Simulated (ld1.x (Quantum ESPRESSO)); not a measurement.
**Pseudopotential generation for platinum: PAW, Wu–Cohen, fully relativistic.**

```json
{"Element": "Pt", "Generator": "ld1.x (Quantum ESPRESSO) 7.5", "Type": "PAW", "Functional": "Wu–Cohen", "Relativity": "fully relativistic", "Frozen core": "[Xe] 4f14", "Valence charge": "10", "Reference configuration": "5d9 6s1 6p0", "Partial waves": "6s (bound): rcut 1.95, rcutus 3.34 bohr; 6s channel at 0.9 Ry: rcut 1.95, rcutus 3.34 bohr; 6p (bound, empty): rcut 1.95, rcutus 2.65 bohr; 6p channel at 0.65 Ry: rcut 1.95, rcutus 2.65 bohr; 5d (bound): rcut 1.25, rcutus 1.35 bohr; 5d channel at 0.4 Ry: rcut 1.25, rcutus 1.35 bohr", "Local potential": "all-electron potential smoothed inside 1.15 bohr (lloc = -2)", "Core correction": "a·sin(br)/r model core, default radius (core density twice the valence density)", "Augmentation charge": "PSQ, inside the norm-conserving radii"}
```

Open shells are filled in proportion to 2j + 1 (rel_dist='average').

All-electron outer shells of the reference configuration (Wu–Cohen, scalar-relativistic, ld1.x):

| shell | level (eV) | outermost node (bohr) | outermost maximum (bohr) |
| --- | --- | --- | --- |
| 4f | -70.14 | – | 0.38 |
| 5p | -56.04 | 0.53 | 0.98 |
| 5d | -6.16 | 0.57 | 1.26 |
| 6s | -5.70 | 1.14 | 2.38 |
| 6p | -0.76 | 1.36 | 3.55 |

Calculated quality:

```
Largest excitation error                  : -202 meV (all-electron minus pseudo) for 5d7 6s0 6p0, out of 7 test configurations
Density cutoff estimated by the generator : 274 Ry
```

The ghost test of this file was not conclusive.

Generation and tests took about 3.3 s on one core of a shared server CPU.
